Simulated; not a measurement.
Values are calculated unless marked as measured or tabulated.
Problem. Cn, 112 electrons, occupied as [Rn] 5f13.5 6d10 7s1.5 7p1 (fractional occupations, a model configuration). Level of theory: Dirac Kohn-Sham, LDA (Slater exchange, Perdew-Wang correlation), spin-unpolarised, spherical densities, finite nucleus; open shells fill j = l - 1/2 first; Fermi nuclear charge, rms radius 6.07 fm (estimated from 0.836 A^(1/3) + 0.57 fm) (a radial shooting solver on a logarithmic mesh with Libxc functionals). Some entries of the table are withheld. Estimate them.

orbital  occ.  eigenvalue (eV)  <r> (bohr)  <r^2> (bohr^2)
1s1/2       2        -191205.5    0.009833       0.0001412
2s1/2       2        -38843.10     0.04030        0.002004
2p1/2       2        -37893.41     0.03123        0.001286
2p3/2       4        -27065.00     0.04462        0.002434
3s1/2       2        -10401.58      0.1068         0.01326
3p1/2       2        -9924.448     0.09865         0.01154
3p3/2       4        -7308.304      0.1225         0.01751
3d3/2       4        -6545.089      0.1044         0.01281
3d5/2       6        -6097.550      0.1109         0.01432
4s1/2       2        -2966.802      0.2294         0.05965
4p1/2       2        -2731.211      0.2246         0.05773
4p3/2       4        -1986.234      0.2683         0.08186
4d3/2       4        -1615.686      0.2596         0.07765
4d5/2       6        -1495.293      0.2712         0.08450
4f5/2       6        -1008.641      0.2504         0.07234
4f7/2       8        -973.2293      0.2558         0.07534
5s1/2       2        -769.1684      0.4535          0.2304
5p1/2       2        -663.3380         (1)          0.2385
5p3/2       4        -449.0920         (2)          0.3350
5d3/2       4        -293.9616         (3)          0.3779
5d5/2       6        -263.5850         (4)          0.4120
6s1/2       2        -139.2031      0.9265          0.9564
6p1/2       2        -100.8820         (5)           1.091
5f5/2       6              (6)      0.6992          0.5681
5f7/2     7.5              (7)      0.7158          0.5958
6p3/2       4         -55.9634         (8)           1.670
6d3/2       4         -12.7125       1.618           3.037
7s1/2     1.5         -10.8666       2.398           6.521
6d5/2       6          -9.2712       1.761           3.630
7p1/2       1          -3.8291       3.129           11.41
7p3/2       0          -1.2098       4.681           26.08

Solution. 
(1) 5p1/2 <r> (bohr): 0.4604
(2) 5p3/2 <r> (bohr): 0.5462
(3) 5d3/2 <r> (bohr): 0.5774
(4) 5d5/2 <r> (bohr): 0.6031
(5) 6p1/2 <r> (bohr): 0.9875
(6) 5f5/2 eigenvalue (eV): -80.7063
(7) 5f7/2 eigenvalue (eV): -74.2993
(8) 6p3/2 <r> (bohr): 1.220

The calculation behind this took 0.2 s on one thread (processor not recorded).
